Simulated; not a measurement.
Rg I, configuration [Rn] 5f14 6d10 7s1 (a chosen configuration; the ground configuration is not known).

All-electron calculation, scalar-relativistic Kohn-Sham, XLYP, spin-polarised, spherical densities, finite nucleus; open shells are filled with parallel spins first (spin-orbit coupling, left out, can overturn this in heavy ions); Fermi nuclear charge, rms radius 6.05 fm (estimated from 0.836 A^(1/3) + 0.57 fm). Program: a radial shooting solver on a logarithmic mesh with Libxc functionals.

Energy parts (eV):
total: -1245866.00
kinetic: 1635760.00
electron-nucleus: -3308774.92
Hartree: 445500.51
exchange-correlation: -18351.60

Orbitals (lengths in bohr, moments of r in powers of bohr; r(90%) holds 90 % of the orbital's charge):
orbital  occ.  eigenvalue (eV)      <r^4>  r(90%)
1s up       1        -187503.5  6.594e-08  0.0190
1s down     1        -187503.5  6.594e-08  0.0190
2s up       1        -37992.28  8.076e-06  0.0663
2s down     1        -37992.27  8.076e-06  0.0663
2p up       3        -28736.02  9.640e-06  0.0692
2p down     3        -28736.01  9.640e-06  0.0692
3s up       1        -10148.97  0.0002873   0.161
3s down     1        -10148.96  0.0002873   0.161
3p up       3        -7676.166  0.0004211   0.178
3p down     3        -7676.158  0.0004211   0.178
3d up       5        -6143.752  0.0003393   0.169
3d down     5        -6143.745  0.0003393   0.169
4s up       1        -2876.130   0.005374   0.333
4s down     1        -2876.120   0.005374   0.333
4p up       3        -2075.756   0.008657   0.376
4p down     3        -2075.744   0.008656   0.376
4d up       5        -1492.612    0.01054   0.397
4d down     5        -1492.599    0.01054   0.397
4f up       7        -946.9746   0.009657   0.390
4f down     7        -946.9625   0.009657   0.390
5s up       1        -732.8014    0.07845   0.648
5s down     1        -732.7867    0.07845   0.648
5p up       3        -467.2972     0.1429   0.754
5p down     3        -467.2796     0.1429   0.754
5d up       5        -256.1779     0.2479   0.868
5d down     5        -256.1524     0.2479   0.868
5f up       7         -62.9758     0.6570    1.10
5f down     7         -62.9437     0.6558    1.10
6s up       1        -125.8011      1.426    1.34
6s down     1        -125.7675      1.425    1.34
6p up       3         -56.0630      3.822    1.72
6p down     3         -55.9852      3.792    1.71
6d up       5          -6.4198      34.13    2.91
6d down     5          -6.0890      34.24    2.90
7s up       1          -8.5119      93.90    3.83
7s down     0          -8.0152      99.02    3.88

The highest occupied level is 6d down at -6.089 eV. The configuration is held as typed, so some empty levels lie below it. The density falls to 0.001 e/bohr^3 at r = 4.38 bohr. The electron density at the nucleus is 3.699e+07 e/bohr^3 (large components only). The spin density at the nucleus is 1416 e/bohr^3 (1s 4, 2s 1, 3s 0, 4s -0, 5s 1, 6s 1, 7s 1409). Spin moment in Bohr magnetons: 1. Summed over all electrons, <r^2> = 78.80 bohr^2, which gives a Langevin (diamagnetic) susceptibility term of -62.4 x 10^-6 cm^3/mol.

Time and hardware: the run behind this took 0.39 s (wall time) on one thread (processor not recorded).
